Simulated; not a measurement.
Reaction R1 → P1 + P2 + P3, each structure at its B3LYP-D3(BJ)/def2-SVP stationary point, reached from a drawn start (curvature not checked).
R1, H9NO5Si (SMILES N[Si](O)(O)O.O.O) (charge 0, multiplicity 1):
```xyz
16

N      0.75280     0.36480    -1.52036
Si    -0.73386     0.74836    -0.66485
O     -0.33259     1.74736     0.58337
O     -1.74841     1.47156    -1.74860
O     -1.42226    -0.65049    -0.10480
H      0.62808    -0.04536    -2.44618
H      1.37629     1.16697    -1.61349
H     -0.10308     1.23554     1.38411
H     -2.65369     1.60745    -1.44404
H     -1.16561    -0.81516     0.82306
O      0.13173    -0.46782     2.16804
H      0.28331    -0.74484     3.07977
H      0.83159    -0.90875     1.60676
O      1.63467    -1.56910     0.29441
H      1.03121    -2.26961     0.00602
H      1.48990    -0.87100    -0.40311
```
P1, H4O4Si (SMILES O[Si](O)(O)O) (charge 0, multiplicity 1):
```csv
atom,x (Å),y (Å),z (Å)
O,0.7111,1.2092,-0.8728
Si,0.0000,0.0000,0.0000
O,-1.0486,0.7366,1.0429
O,-0.6751,-1.0304,-1.1010
O,1.0125,-0.9154,0.9309
H,0.8517,2.0362,-0.3969
H,-1.2850,0.2231,1.8243
H,-1.0165,-0.6154,-1.9019
H,1.4497,-1.6439,0.4744
```
P2, NH3 (SMILES N) (charge 0, multiplicity 1):
```xyz
4

N      0.00000    -0.00002     0.30624
H      0.00000     0.93753    -0.10205
H      0.81194    -0.46881    -0.10204
H     -0.81194    -0.46881    -0.10204
```
P3: H2O (SMILES O), charge 0, multiplicity 1.

P less R. No zero-point or thermal terms. One arrangement of each flexible species, with no search for the lowest. No counterpoise correction.

Frozen-core correlation throughout.

Codes used: the program. No computed number here is a measurement.

**Question.** What is the computed reaction energy (HF/aug-cc-pV(D+d)Z)?

**Answer.** -14 kJ/mol

**Question.** Estimate the reaction energy that CCSD(T)/aug-cc-pV(D+d)Z returns for this input.

**Answer.** 47 kJ/mol

**Question.** Estimate the reaction energy that wB97X-V/def2-TZVPPD returns for this input.

**Answer.** 34 kJ/mol
